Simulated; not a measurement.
Relative stability

The two ends of one reaction step of C$_{3}$H$_{12}$Si, closed shell (PBE0-D4/def2-TZVP).

A:

Si1  (-0.829, 0.045, 0.424)
H2  (2.667, -0.376, -1.781)
C3  (-0.347, -1.753, 0.214)
C4  (-0.950, 0.889, -1.244)
H5  (-2.168, 0.104, 1.085)
H6  (2.849, 0.007, -1.167)
C7  (0.413, 0.929, 1.514)
H8  (0.633, -1.841, -0.263)
H9  (-0.297, -2.263, 1.180)
H10  (-1.071, -2.285, -0.407)
H11  (-1.254, 1.934, -1.135)
H12  (0.014, 0.873, -1.760)
H13  (-1.682, 0.393, -1.885)
H14  (1.410, 0.910, 1.066)
H15  (0.479, 0.459, 2.498)
H16  (0.133, 1.976, 1.662)
(Å)

B:

```
16
angstrom
Si -0.3420 -0.4172 -0.6054
H 1.1177 -0.1160 -0.6553
C -0.5950 -2.2719 -0.6030
C -1.1941 0.3890 -2.0642
H -0.8737 0.1594 0.6625
H 2.1053 1.3431 1.5503
C 1.5910 1.7133 2.4366
H -0.1918 -2.7222 -1.5137
H -0.0951 -2.7344 0.2511
H -1.6580 -2.5200 -0.5460
H -1.0418 1.4707 -2.0581
H -0.8045 -0.0008 -3.0081
H -2.2704 0.2001 -2.0397
H 2.2991 2.2343 3.0807
H 1.1540 0.8744 2.9776
H 0.7992 2.3985 2.1350
```

Basis: def2-TZVPP; cores frozen in the correlated methods. B3LYP uses VWN-RPA correlation.

Question: Which structure is lower at CCSD(T), and by how much? (Judge from chemistry; the value comes from the calculation.)

Answer: The calculation gives: B, by 6.61 kcal/mol (electronic energy, against the other). By their contacts, A is a complex of C₃H₁₀Si (C[SiH](C)C) + H₂ and B is a complex of C₂H₈Si (C[SiH2]C) + CH₄.

All methods give the same order:

```
      method  E(B) − E(A) (kcal/mol)
       SPW92                   -5.47
      PBE-D4                   -5.69
     BLYP-D4                   -6.31
   r2SCAN-D4                   -5.97
      B97M-V                   -7.52
     PBE0-D4                   -6.26
    B3LYP-D4                   -6.91
  r2SCAN0-D4                   -6.41
    BHLYP-D4                   -7.81
CAM-B3LYP-D4                   -7.41
     wB97X-V                   -6.64
     wB97M-V                   -6.06
      B2PLYP                   -7.74
    PBE-QIDH                   -6.60
  RPA on PBE                   -6.99
          HF                  -11.63
         MP2                   -5.37
        CCSD                   -7.50
     CCSD(T)                   -6.61
```

The T1 diagnostic stays at or below 0.009.

For scale, one of the runs: CCSD(T)/def2-TZVPP, 303 basis functions, launched by `dft run in.yaml --threads 8 --pin off --events-out ev --progress --plain --max-ram 19148MiB`. Hardware: 8 CPU threads of an Arm Neoverse V1, shared host. Wall time 2.4 min; peak host memory 11 GiB.
